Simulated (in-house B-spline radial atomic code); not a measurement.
**Lr5+: [Xe] 4f14 5d10 5f13 6s1 6p6 (with a hole in an inner shell)**

All numbers are computed (Dirac-Hartree-Fock, average of configuration; Fermi nucleus of rms radius 5.94651 fm) with a B-spline radial code for spherical atoms, not measured.

Z_r = [3n² - l(l+1)]/(2<r>); Z_e = n√(-2ε); the last column is Slater's effective charge. Values are occupation-weighted means over j. An effective charge above Z reflects the relativistic contraction of the inner shells.

```tsv
shell	electrons	ε (eV)	<r> (bohr)	Z_r	Z_e	Slater
1s	2	-154250	0.01143	131.22	106.48	102.70
2s	2	-30398	0.04703	127.58	94.53	98.85
2p	6	-24862	0.04526	110.46	85.49	98.85
3s	2	-8082.9	0.1233	109.52	73.12	91.75
3p	6	-6542.3	0.129	96.89	65.78	91.75
3d	10	-5122.5	0.1202	87.32	58.21	81.85
4s	2	-2286.1	0.2655	90.39	51.85	75.25
4p	6	-1770.8	0.2879	79.90	45.63	75.25
4d	10	-1239.6	0.3005	69.88	38.18	63.85
4f	14	-758.03	0.2897	62.13	29.86	52.45
5s	2	-601.49	0.5403	69.40	33.24	45.35
5p	6	-430.86	0.6069	60.14	28.14	45.35
5d	10	-244.95	0.7042	48.99	21.22	31.85
6s	1	-144	1.161	46.52	19.52	14.55
6p	6	-94.664	1.404	37.74	15.83	14.55
5f	13	-82.363	0.9275	33.96	12.30	20.80
```

The least bound orbital is 5f7/2 at -81.08 eV, while the most diffuse is 6p3/2 (<r> = 1.477 bohr against 0.9375 bohr): energy order and size order differ. The part-filled 6s shell lies below the filled 6p shell in orbital energy.

Spin-orbit splittings of the orbital energies (j = l + 1/2 above j = l - 1/2 when positive): 2p 6836 eV, 3p 1634 eV, 3d 304.3 eV, 4p 454.4 eV, 4d 79.61 eV, 4f 22.23 eV, 5p 119.6 eV, 5d 18.12 eV, 6p 22.66 eV, 5f 3 eV.

For the 1s electron the small component carries 16.7 % of the norm, the zero-frequency Breit interaction raises the level by 766 eV, self-energy by 565.1 eV, and vacuum polarisation lowers it by 169.1 eV.

The calculation behind this took 1.2 s of wall time on one thread (processor not recorded).
